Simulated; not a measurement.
Several starts with the same atoms were relaxed. [SiH2F3]−. Multiplicity 1 throughout.

Method: PBE0-D3(BJ)/def2-TZVPD, restricted.

```tsv
	start	first stationary point	final structure	point group	ΔE (kcal/mol)
A	pentagonal planar	saddle of order 3 (C2v; pentagonal planar; against the end: F–Si 1.67/1.89 against 1.64/1.71 Å; H–Si 1.59 against 1.50 Å; sorted bond angles differing by up to 51°)	same bonds, trigonal bipyramidal, trans F/F	C2v	0.0
B	pentagonal planar	saddle of order 3 (C2v; pentagonal planar; against the end: F–Si 1.67/1.89 against 1.64/1.71 Å; H–Si 1.59 against 1.50 Å; sorted bond angles differing by up to 51°)	same bonds, trigonal bipyramidal, trans F/F	C2v	0.0
C	trigonal bipyramidal, trans F/F	minimum	same bonds, trigonal bipyramidal, trans F/F	C2v	0.0
D	square pyramidal, F at the apex, trans F/H, F/H	first-order saddle (Cs; square pyramidal, F at the apex, trans F/H, F/H; against the end: sorted bond angles differing by up to 35°)	same bonds, trigonal bipyramidal, trans F/H; against B: F–Si 1.65/1.69 against 1.64/1.71 Å; H–Si 1.52/1.55 against 1.50 Å; sorted bond angles differing by up to 60°	Cs	5.5
E	trigonal bipyramidal, trans H/H	minimum	same bonds, trigonal bipyramidal, trans H/H; against B: sorted bond angles differing by up to 58°	D3h	4.6
F	square pyramidal, H at the apex, trans F/F, F/H	minimum	same bonds, trigonal bipyramidal, trans F/F	C2v	0.0
```

A symmetric start tends to keep its symmetry and may stop on a saddle point; such points were followed down their imaginary modes. ΔE is the electronic energy of the final structure above the lowest one found. Bonds are judged by distance (1.2 times the sum of covalent radii, 1.32 for bridging hydrogen, 1.5 where pieces are held stiffly; atoms across a flat four-ring of two O, N, S or halogen bridges, and doubly bridged s-block atoms, are not joined). A few starts can't show that the lowest structure is among them.
